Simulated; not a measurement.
The same substitution along the group B, Ga, In.

Calculated with an electronic-structure code (gas phase, PBE0-D4/def2-TZVP geometries, no zero-point term in ΔE). CCSD(T)/CBS is the MP2 limit (def2-TZVPP, def2-QZVPP) plus CCSD(T) − MP2 in def2-TZVPP, frozen cores. DFT in def2-TZVPP. def2 core potentials past Kr. For Ga, In, Se outer-core shells are correlated without core-valence functions, which leaves a few kJ/mol of doubt a bond. Scalar relativity is left out up to krypton. One conformer a species, not always the lowest.

| reaction | CCSD/CBS(def2) (eV) | HF/CBS(def2) (eV) | PBE0-D4 (eV) | ωB97M-V (eV) | CCSD(T)/CBS(def2) (eV) |
| --- | --- | --- | --- | --- | --- |
| `CBNC` + `N#CC[SeH]` → `C[Se]CC#N` + `BNC` | 0.34 | 0.36 | 0.35 | 0.35 | 0.32 |
| `C[NH][GaH][CH3]` + `N#CC[SeH]` → `C[Se]CC#N` + `C[NH][GaH2]` | 0.26 | 0.20 | 0.21 | 0.22 | 0.25 |
| `C[NH][InH][CH3]` + `N#CC[SeH]` → `C[Se]CC#N` + `C[NH][InH2]` | 0.16 | 0.10 | 0.09 | 0.10 | 0.15 |

Largest T1 diagnostic: 0.016, for `C[NH][InH2]`.

Wall-clock times of runs on species here: PBE0-D4/def2-TZVP vibrational analysis (7 runs), 28 s to 3.2 min each. They ran on 2 to 4 threads of various AMD EPYC, Arm Neoverse and Intel Xeon processors (where recorded). Some shared hosts; development build.
